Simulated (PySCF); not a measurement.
[Tm(NC)2]+ at several levels of theory

Computed with PySCF 2.14.0 (density fitting, no spin-orbit coupling) at the geometry relaxed with PBE0:

```xyz
5
[Tm(NC)2]+ (singlet in the valence; each metal's 4f electrons, 12 of them, lie in its core potential, out of spins and levels)
Tm    0.0000    0.0000   -0.5203
N     1.7201    0.0000    0.6280
C     2.7061    0.0000    1.3078
N    -1.7201    0.0000    0.6280
C    -2.7061    0.0000    1.3078
```

```tsv
level	basis	state	HOMO (eV)	gap (eV)	charge on Tm1 (e)	population of f-type functions on Tm1 (polarisation alone where 4f lies in the core)	dipole about the centre of mass (D)	largest force component (eV/Å)
PBE0	Tm lcecp-1-SVP with ECP58, N def2-SVP, C def2-SVP	singlet	-12.91	4.28	1.57	0.04	7.27	0.00
BLYP	the same	singlet	-11.27	1.77	1.38	0.04	6.77	1.09
PBE0	Tm lcecp-1-TZVP with ECP58, N def2-TZVP, C def2-TZVP	singlet	-13.00	4.43	1.91	0.04	7.29	0.70
```

In the lcecp rows the 4f levels are missing from HOMO and gap, and the state counts the valence alone.

Charges are Mulliken's, which hang on the basis. The relaxation used the grid (50, 194), these runs (75, 302) or, all-electron (x2c bases, spin-free X2C Hamiltonian), (99, 590).

Task: What does BP86 with Tm lcecp-1-SVP with ECP58, N def2-SVP, C def2-SVP give here?

Result: state singlet, HOMO (eV) -11.49, gap (eV) 2.23, charge on Tm1 (e) 1.43, population of f-type functions on Tm1 (polarisation alone where 4f lies in the core) 0.04, dipole about the centre of mass (D) 6.86, largest force component (eV/Å) 1.14. Time: 2.9 s on 2 threads of Arm Neoverse V2 (shared host), from an already converged density.

In the first row's basis the gap widens with exact exchange: 1.8 to 2.2 eV for BLYP, BP86 (none); 4.3 eV for PBE0 (a fixed share).

An lcecp potential fixes the number of 4f electrons, so in runs with it no electron can move into or out of that shell.
